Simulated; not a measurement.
Reactions of CH3FOZn (`FC[O][ZnH]`).

Program: an electronic-structure code. Geometries: PBE0-D4/def2-TZVP. ΔE: electronic, gas phase. CCSD(T)/CBS adds triple-zeta CCSD(T) − MP2 to the extrapolated MP2 energy (def2 sets, frozen cores). This one scheme is used for every species. For Ge outer-core shells are correlated without core-valence functions, which leaves a few kJ/mol of doubt a bond. Scalar relativity is left out up to krypton. One conformer a species, not always the lowest.

(1) Order these by ΔE at CCSD(T)/CBS, lowest first. (An estimate is asked.)
A. `FC[O][ZnH]` + `C[SiH2]N` → `C[SiH2][NH][ZnH]` + `OCF`
B. `FC[O][ZnH]` + `[OH][GeH3]` → `[ZnH][O][GeH3]` + `OCF`
C. `FC[O][ZnH]` + `[BH2][Zn][SiH3]` → `[BH2][Zn][SiH2][ZnH]` + `OCF`
D. `FC[O][ZnH]` + H₂ → `[ZnH2]` + `OCF`

Largest T1 diagnostic: 0.016, for `[ZnH2]`.

Answers

(1) B (+0.4 kJ/mol), A (+24.0 kJ/mol), C (+32.1 kJ/mol), D (+52.8 kJ/mol).

Wall-clock times of runs on species here: PBE0-D4/def2-TZVP vibrational analysis (9 runs), 0.15 s to 2.6 min each. They ran on 2 to 4 threads of various AMD EPYC, Arm Neoverse and Intel Xeon processors (where recorded), plus one NVIDIA H100 GPU for one of the runs. Some shared hosts and GPUs; development build.
